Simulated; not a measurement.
Two structures of CH6BF2N, closed shell, reached by relaxing down either side of one saddle point (PBE0-D4/def2-TZVP). Energies are electronic, without zero-point energy. Computed with an electronic-structure code (basis: def2-TZVPP and def2-QZVPP); correlated methods freeze the cores. Extrapolation: Hartree–Fock as exp(−7.88 √X), correlation as X^−2.97. First:

B1  (-0.876, 0.950, -0.593)
N2  (0.188, 0.121, -0.925)
C3  (0.446, -1.193, -0.383)
F4  (-1.803, 0.580, 0.290)
F5  (-1.009, 2.152, -1.152)
H6  (0.704, 0.826, 2.579)
H7  (-0.030, 0.742, 2.472)
H8  (0.859, 0.457, -1.596)
H9  (0.467, -1.954, -1.167)
H10  (-0.345, -1.453, 0.319)
H11  (1.398, -1.226, 0.156)
(Å)

Second:

B1  (-0.851, 1.015, 0.300)
N2  (0.535, 0.237, -0.175)
C3  (0.449, -1.227, -0.114)
F4  (-1.795, 0.590, -0.615)
F5  (-0.525, 2.351, 0.155)
H6  (1.293, 0.584, 0.406)
H7  (-1.060, 0.663, 1.445)
H8  (0.724, 0.550, -1.125)
H9  (-0.374, -1.547, -0.750)
H10  (0.226, -1.518, 0.912)
H11  (1.377, -1.698, -0.439)
(Å)

Q: Which bonds change from the first to the second?

A: CH₄BF₂N ([CH3][NH][B]([F])[F]) + H₂ → BHF₂ ([F][BH][F]) + CH₅N ([CH3][NH2]) (still joined by a long B–N bond); bonds formed: B1–H7, N2–H6; bonds broken: H6–H7; bonds weakened to dative contacts: B1–N2.

Q: Give the saddle point's structure and its height above each. (To be estimated.)

A: The calculation gives: 46.34 kcal/mol above the first and 45.78 kcal/mol above the second (CCSD(T) at an estimated basis limit (MP2 extrapolated from triple and quadruple zeta, plus CCSD(T) − MP2 in triple zeta)).
B1  (-0.753, 0.980, 0.180)
N2  (0.502, 0.176, -0.221)
C3  (0.455, -1.267, -0.369)
F4  (-1.889, 0.267, 0.306)
F5  (-0.825, 2.198, -0.395)
H6  (0.405, 0.715, 1.022)
H7  (-0.307, 1.231, 1.541)
H8  (1.102, 0.653, -0.880)
H9  (-0.017, -1.571, -1.308)
H10  (-0.133, -1.691, 0.446)
H11  (1.459, -1.692, -0.323)
(Å)

No T1 diagnostic of these runs exceeds 0.012.

Labels in which every atom is bracketed show which atoms are joined, not bond orders.

For scale, one of the runs: CCSD(T)/def2-TZVPP, 239 basis functions, launched by `dft run in.yaml --threads 4 --pin off --events-out ev --progress --plain --max-ram 9574MiB`. The run took 2.2 min on 4 CPU threads of an Arm Neoverse V1 (shared host), with 5 GiB of host memory at its peak.
